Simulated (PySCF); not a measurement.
The aim was a calculation of H₃Ga (SMILES [GaH3]), singlet, geometry from GFN2-xTB (such geometries of metal compounds can be far from the true shape) with HF/def2-SVP (PySCF).

Input for PySCF:
```python
from pyscf import gto, scf

mol = gto.M(
    atom='''
Ga    0.00000000   -0.00000000    0.00000000
H     0.66218224   -0.42756453    1.35383279
H    -0,30059287    1.51137788   -0.28202977
H    -0.36158937   -1.08381336   -1.07180302
''',
    basis='def2-svp',
    verbose=4,
)

mf = scf.RHF(mol)
mf.kernel()
mf.analyze()
```

The log (banner, timings and long lists left out):

```
cycle= 50 E= -1924.05986930391  delta_E= -0.000871  |g|= 0.226  |ddm|= 0.0175
SCF not converged.
SCF energy = -1924.05986930391
**** SCF Summaries ****
Total Energy =                       -1924.059869303914638
Nuclear Repulsion Energy =              21.138145355508108
One-electron Energy =                -2739.948472770297940
Two-electron Energy =                  794.750458110875229
Two-electron Coulomb Energy =          869.282902316350146
DFT Exchange-Correlation Energy =      -74.532444205474917
HOMO-LUMO gap [eV] =                     1.549088034410676
**** MO energy ****
MO #1   energy= -378.933572076805  occ= 2
MO #2   energy= -48.3031728050003  occ= 2
MO #3   energy= -42.6440416154812  occ= 2
MO #4   energy= -42.6428344242783  occ= 2
MO #5   energy= -42.6405211727829  occ= 2
MO #6   energy= -6.5425409867988   occ= 2
MO #7   energy= -4.63892121559274  occ= 2
MO #8   energy= -4.63603229732132  occ= 2
MO #9   energy= -4.63111058400103  occ= 2
MO #10  energy= -1.349885433668    occ= 2
MO #11  energy= -1.34906858184208  occ= 2
MO #12  energy= -1.34251788763667  occ= 2
MO #13  energy= -1.34193648537818  occ= 2
MO #14  energy= -1.33805788477169  occ= 2
MO #15  energy= -0.683471490045126 occ= 2
MO #16  energy= -0.539800837083047 occ= 2
MO #17  energy= -0.184196704928175 occ= 2
MO #18  energy= -0.127268769200383 occ= 0
MO #19  energy= -0.0643020383686306 occ= 0
MO #20  energy= 0.0835694380919337 occ= 0
MO #21  energy= 0.084761908686829  occ= 0
MO #22  energy= 0.119548274210313  occ= 0
MO #23  energy= 0.29678793440561   occ= 0
MO #24  energy= 0.316967227122236  occ= 0
MO #25  energy= 0.324526539426713  occ= 0
 ** Mulliken pop on meta-lowdin orthogonal AOs  **
 ** Mulliken pop  **
 ** Mulliken atomic charges  **
charge of    0Ga =     -0.74203
charge of    1H =     -0.12899
charge of    2H =      1.00000
charge of    3H =     -0.12899
Dipole moment(X, Y, Z, Debye):  0.55961, 144380902.83600,  7.79999
```

### Question
Why isn't this the intended calculation, and what should change?

### Answer
A coordinate of atom 3 has a decimal comma. The run doesn't converge: `SCF not converged.`. Mend: use a decimal point.
```diff
-H    -0,30059287    1.51137788   -0.28202977
+H    -0.30059287    1.51137788   -0.28202977
```
The mended run converges to -1924.71385 Eh.
